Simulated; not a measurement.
Starting geometry of a relaxation: CH8NSi2 (charge +1), drawn as NC[SiH2][SiH2+].

```xyz
12

Si     0.4507    -0.0016     0.8783
C     -0.8036    -0.1175    -0.5047
N     -2.1525    -0.1270     0.0471
Si     2.5086    -0.0056     0.0116
H      0.2381     1.2442     1.6300
H      0.2954    -1.1534     1.7789
H     -0.6226    -1.0594    -1.0649
H     -0.6744     0.7453    -1.1939
H     -2.8173    -0.2844    -0.7445
H     -2.3586     0.8281     0.4211
H      2.9980    -1.2721    -0.5528
H      2.9382     1.2034    -0.7063
```
Charge +1, spin multiplicity 1.

Question: Where does a relaxation with PBE-D3(BJ)/def2-TZVP, restricted as run take it?

Answer: After 16 energy evaluations the energy has fallen by 17.4 kcal/mol and the intended bonds are there. The end point (Cs): minimum.

Final geometry:
Distances (Å): Si1–C2 2.033, Si1–Si4 2.296, Si1–H5 1.488, Si1–H6 1.488, C2–N3 1.401, C2–H7 1.095, C2–H8 1.095, N3–H9 1.017, N3–H10 1.017, Si4–H11 1.492, Si4–H12 1.492; angles (°): C2–Si1–Si4 110.4, C2–Si1–H5 106.6, C2–Si1–H6 106.6, Si4–Si1–H5 109.6, Si4–Si1–H6 109.5, H5–Si1–H6 114.0, Si1–C2–N3 105.5, Si1–C2–H7 107.7, Si1–C2–H8 107.7, N3–C2–H7 112.2, N3–C2–H8 112.2, H7–C2–H8 111.0, C2–N3–H9 119.8, C2–N3–H10 119.8, H9–N3–H10 115.2, Si1–Si4–H11 121.5, Si1–Si4–H12 121.5, H11–Si4–H12 112.2.

Another start of this set ends 51.9 kcal/mol lower at this level (C[SiH2][SiH]=[NH2+]; C1). Bonds are judged by distance (1.2 times the sum of covalent radii, 1.32 for bridging hydrogen, 1.5 where pieces are held stiffly; atoms across a flat four-ring of two O, N, S or halogen bridges, and doubly bridged s-block atoms, are not joined).

The first relaxation and Hessian took roughly 8 core-minutes.
